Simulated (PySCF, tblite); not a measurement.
Compound: C₅H₁₄N₂.
Numbering: `[CH3:1][NH:2][NH:3][CH2:4][CH:5]([CH3:6])[CH3:7]` (hydrogens: H8, H9, H10 on C1; H11 on N2; H12 on N3; H13, H14 on C4; H15 on C5; H16, H17, H18 on C6; H19, H20, H21 on C7)

Cartesian coordinates in Å at the GFN2-xTB level; atoms count from 1:
```xyz
21
C5H14N2 angstrom
C      2.9769   -0.0153   -0.5336
N      2.3686   -0.5644    0.6712
N      0.9812   -0.8089    0.6247
C      0.1260    0.3162    0.2617
C     -1.3500   -0.0432    0.4600
C     -1.8349   -1.0141   -0.6146
C     -2.2002    1.2258    0.4401
H      2.7299   -0.6687   -1.3716
H      2.6643    1.0086   -0.7807
H      4.0563   -0.0242   -0.3924
H      2.5455    0.0505    1.4624
H      0.8347   -1.5866   -0.0135
H      0.3879    1.1395    0.9362
H      0.2744    0.6652   -0.7742
H     -1.4447   -0.5244    1.4381
H     -1.2843   -1.9504   -0.5737
H     -2.8894   -1.2390   -0.4711
H     -1.7102   -0.5775   -1.6042
H     -2.0856    1.7434   -0.5108
H     -3.2518    0.9814    0.5719
H     -1.9036    1.9032    1.2377
```

Computed, not measured: PBE0/pcSseg-1 in PySCF (dipole) on a GFN2-xTB geometry, gas phase.

Take the most abundant isotopes and a rigid rotor. The values belong to one conformer with, in the numbering `[CH3:1][NH:2][NH:3][CH2:4][CH:5]([CH3:6])[CH3:7]`, C1–N2–N3–C4 -55°, N2–N3–C4–C5 -171°, N3–C4–C5–C6 -73°.

Q: What are A, B and C (MHz)?

A: Ia = 94.48, Ib = 425.65, Ic = 454.55 u·Å²; 505379 MHz·u·Å²/I gives A = 5349, B = 1187, C = 1112 MHz.

Q: Classify the top.

A: A near-prolate asymmetric top: κ = (2 × 1187 − 5349 − 1112)/(5349 − 1112) = -0.96.

Q: What does the inertial defect say?

A: Not planar: Δ = Ic − Ia − Ib = -65.59 u·Å². For a rigid frame Δ = −2 Σ m c², so Σ m c² = 32.79 u·Å² lies off the ab plane: 12.59 from hydrogen and 20.20 from heavier atoms. The atom farthest from that plane is 1.45 Å away.

Q: List the rotational levels J(Ka,Kc) to J = 5 (MHz).

A: Above 0(0,0):
J = 1: 1(0,1) 2299, 1(1,1) 6461, 1(1,0) 6536
J = 2: 2(0,2) 6896, 2(1,2) 10983, 2(1,1) 11210, 2(2,1) 23695, 2(2,0) 23696
J = 3: 3(0,3) 13790, 3(1,3) 17767, 3(1,2) 18220, 3(2,2) 30592, 3(2,1) 30597, 3(3,1) 51589, 3(3,0) 51589
J = 4: 4(0,4) 22976, 4(1,4) 26811, 4(1,3) 27565, 4(2,3) 39788, 4(2,2) 39803, 4(3,2) 60788, 4(3,1) 60788, 4(4,1) 90181, 4(4,0) 90181
J = 5: 5(0,5) 34452, 5(1,5) 38113, 5(1,4) 39245, 5(2,4) 51281, 5(2,3) 51317, 5(3,3) 72287, 5(3,2) 72287, 5(4,2) 101679, 5(4,1) 101679, 5(5,1) 139471, 5(5,0) 139471
Those of J = 1 are B + C, A + C and A + B.

Q: Predict some low-J microwave lines.

A: The dipole components are |μa| = 0.40 D, |μb| = 0.78 D, |μc| = 1.42 D. The squared components, which scale the intensities, stand as 0.08 : 0.30 : 1.00 (a : b : c). Some lines, for components of 0.1 D or more:

| type | branch | J(Ka,Kc) | MHz | lower level (cm⁻¹) |
| --- | --- | --- | --- | --- |
| b | R | 2(0,2) ← 1(1,1) | 436 | 0.216 |
| a | Q | 3(1,2) ← 3(1,3) | 453 | 0.593 |
| b | R | 3(0,3) ← 2(1,2) | 2806 | 0.366 |
| c | Q | 1(1,1) ← 1(0,1) | 4162 | 0.077 |
| b | Q | 1(1,0) ← 1(0,1) | 4237 | 0.077 |
| b | R | 1(1,1) ← 0(0,0) | 6461 | 0.000 |
| a | R | 3(2,2) ← 2(2,1) | 6897 | 0.790 |
| a | R | 3(1,2) ← 2(1,1) | 7010 | 0.374 |
| c | R | 2(1,1) ← 1(0,1) | 8911 | 0.077 |
| b | R | 3(1,3) ← 2(0,2) | 10871 | 0.230 |
| b | Q | 2(2,0) ← 2(1,1) | 12486 | 0.374 |
| b | Q | 2(2,1) ← 2(1,2) | 12711 | 0.366 |
| b | Q | 3(2,2) ← 3(1,3) | 12825 | 0.593 |
| b | R | 2(2,1) ← 1(1,0) | 17158 | 0.218 |
| c | R | 2(2,0) ← 1(1,0) | 17159 | 0.218 |
| c | R | 2(2,1) ← 1(1,1) | 17234 | 0.216 |
| c | R | 3(2,2) ← 2(1,2) | 19609 | 0.366 |
| b | Q | 3(3,0) ← 3(2,1) | 20992 | 1.021 |
| b | Q | 3(3,1) ← 3(2,2) | 20997 | 1.020 |
| c | R | 3(3,0) ← 2(2,0) | 27894 | 0.790 |

Its GFN2-xTB frequencies are all real (lowest 43 cm⁻¹). Zero-point vibration and centrifugal distortion are left out. A rigid rotor knows nothing of inversion at nitrogen or internal rotation, which can split or shift real lines. Quadrupole hyperfine structure (14N) is left out.

Wall times with 21 atoms in the input: PBE0/pcSseg-1 NMR shielding in PySCF, 70 s, on one thread of AMD EPYC. The hosts were shared, so the times are rough.
